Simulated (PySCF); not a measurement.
## Ce(CH3)3 at several levels of theory

Computed with PySCF 2.14.0 (density fitting, no spin-orbit coupling) at the geometry relaxed with B3LYP:

```xyz
13
Ce(CH3)3 (singlet in the valence; each metal's 4f electrons, 1 of them, lie in its core potential, out of spins and levels)
Ce    0.0000    0.0000   -0.9391
C     2.2929    0.0009    0.0340
H     3.0858    0.2655   -0.6961
H     2.3753    0.7338    0.8609
H     2.5667   -0.9868    0.4557
C    -1.1472    1.9852    0.0340
H    -1.7728    2.5397   -0.6961
H    -1.8231    1.6901    0.8609
H    -0.4288    2.7162    0.4557
C    -1.1456   -1.9862    0.0340
H    -1.3130   -2.8051   -0.6961
H    -0.5521   -2.4239    0.8609
H    -2.1379   -1.7295    0.4557
```

| level | basis | state | HOMO (eV) | gap (eV) | charge on Ce1 (e) | population of f-type functions on Ce1 (polarisation alone where 4f lies in the core) | dipole about the centre of mass (D) | largest force component (eV/Å) |
| --- | --- | --- | --- | --- | --- | --- | --- | --- |
| B3LYP | Ce lcecp-1-SVP with ECP47, C def2-SVP, H def2-SVP | singlet | -5.84 | 3.94 | 1.08 | 0.03 | 4.86 | 0.02 |
| BLYP | the same | singlet | -4.72 | 2.51 | 0.93 | 0.03 | 4.41 | 0.26 |
| PBE | the same | singlet | -4.89 | 2.69 | 0.97 | 0.03 | 4.41 | 0.31 |
| M06-L | the same | singlet | -5.02 | 3.48 | 1.33 | 0.03 | 5.21 | 0.16 |
| B3LYP | Ce lcecp-1-TZVP with ECP47, C def2-TZVP, H def2-TZVP | singlet | -5.96 | 3.98 | 1.56 | 0.04 | 5.12 | 0.36 |

In the lcecp rows the 4f levels are missing from HOMO and gap, and the state counts the valence alone.

Charges are Mulliken's, which hang on the basis. The relaxation used the grid (50, 194), these runs (75, 302) or, all-electron (x2c bases, spin-free X2C Hamiltonian), (99, 590).

Question: What does TPSS with Ce lcecp-1-SVP with ECP47, C def2-SVP, H def2-SVP give here?

Answer: state singlet, HOMO (eV) -4.95, gap (eV) 2.89, charge on Ce1 (e) 1.09, population of f-type functions on Ce1 (polarisation alone where 4f lies in the core) 0.03, dipole about the centre of mass (D) 4.75, largest force component (eV/Å) 0.10. Time: 20 s on 2 threads of Intel(R) Xeon(R) Platinum 8259CL CPU @ 2.50GHz (Skylake/Cascade Lake), with other jobs on the host, from an already converged density.

In the first row's basis the gap widens with exact exchange: 2.5 to 3.5 eV for BLYP, PBE, TPSS, M06-L (none); 3.9 eV for B3LYP (a fixed share).

An lcecp potential fixes the number of 4f electrons, so in runs with it no electron can move into or out of that shell.
